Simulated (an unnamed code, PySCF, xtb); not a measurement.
Pulling on the Si1–H2 bond in HISi (SMILES [SiH]I) (multiplicity 1 held, fragments rigid). Energies count from the point at 1.522 Å.
Geometry at that point (charge 0, multiplicity 1):
```xyz
3

Si    -1.121    -0.933     1.278
H     -2.094    -1.386     0.198
I      0.336     0.273    -0.341
```

| level | energy at R = 4.872 Å (kcal/mol) | cost |
|---|---|---|
| GFN2-xTB | 83.83 | - |
| U-HF/LANL2DZ | 49.95 | - |
| R-HF/def2-TZVPP | 144.86 | - |
| R-PBE/def2-TZVPP | 95.13 | ×1 |
| U-PBE/def2-TZVPP | 71.90 | - |
| R-r2SCAN/def2-TZVPP | 102.71 | ×2 |
| U-r2SCAN/def2-TZVPP | 72.55 | - |
| R-B3LYP/def2-TZVPP | 105.24 | ×0.5 |
| U-B3LYP/def2-TZVPP | 74.63 | - |
| U-wB97X-V/def2-TZVPP | 76.04 | - |
| R-MP2/def2-TZVPP | 105.49 | - |
| U-MP2/def2-TZVPP | 68.54 | - |
| R-SCS-MP2/def2-TZVPP | 99.37 | - |
| R-CCSD/def2-TZVPP | 86.92 | - |
| U-CCSD/def2-TZVPP | 74.49 | - |
| R-CCSD(T)/def2-TZVPP | 53.84 | ×5 |
| U-CCSD(T)/def2-TZVPP | 74.77 | - |
| CASSCF(2,2)/def2-TZVPP | 67.29 | - |
| SC-NEVPT2 on CASSCF(2,2)/def2-TZVPP | 69.99 | - |
| FIC-MRCISD+Q on CASSCF(2,2)/def2-TZVPP | 74.76 | - |

The rows run from 49.95 (U-HF/LANL2DZ) to 144.86 kcal/mol (R-HF/def2-TZVPP). In def2-TZVPP the value moves U-MP2 68.54, U-CCSD 74.49, U-CCSD(T) 74.77, a shift of 6.23 from U-MP2 to U-CCSD(T). The 4 U-functionals in def2-TZVPP without D3 or D4 span 4.14, from U-PBE to U-wB97X-V. Restricted coupled cluster fails at this bond length: R-CCSD (86.92) ends too high and R-CCSD(T) (53.84) falls far too low, against 74.76 from FIC-MRCISD+Q, so neither value is the true energy of the stretched bond.

Restricted levels (R-, RO-) in cc, def2 and unpolarised 6-31G sets keep to the state of the molecule at rest. U- levels take the lowest unrestricted solution at each point, which mixes spins at long bonds. Active spaces are followed from a long bond inwards. Levels need not reach the same state.

Cores are frozen in the correlated methods. Filled d and f shells under p-block atoms count as core. Rows in LANL2DZ carry no dispersion term and start afresh at each structure. LANL2DZ brings its own core potentials from Na on.

Doubts at one or more of the structures used: a spin-contaminated determinant (U-HF/LANL2DZ, U-PBE/def2-TZVPP, U-r2SCAN/def2-TZVPP, U-B3LYP/def2-TZVPP, U-wB97X-V/def2-TZVPP, U-MP2/def2-TZVPP, U-CCSD/def2-TZVPP, U-CCSD(T)/def2-TZVPP); a restricted determinant that unrestricted orbitals would lower (R-HF/def2-TZVPP, R-PBE/def2-TZVPP, R-r2SCAN/def2-TZVPP, R-B3LYP/def2-TZVPP, R-MP2/def2-TZVPP, R-SCS-MP2/def2-TZVPP, R-CCSD/def2-TZVPP, R-CCSD(T)/def2-TZVPP); other coupled-cluster roots lie near (R-CCSD/def2-TZVPP, R-CCSD(T)/def2-TZVPP); T1 above 0.05 (R-CCSD/def2-TZVPP, U-CCSD/def2-TZVPP, R-CCSD(T)/def2-TZVPP, U-CCSD(T)/def2-TZVPP).

Codes used: unnamed code; PySCF for LANL2DZ rows; xtb for the GFN methods. Each number belongs to the level named beside it. In def2 rows elements past Kr take small-core potentials, without spin–orbit coupling. The GFN methods have no spin term and hold the electronic entropy of 300 K.

Costs are rough ratios of core time to R-PBE/def2-TZVPP (about 5 s over the structures, on one shared machine); a dash marks a level with no comparable run of its own.
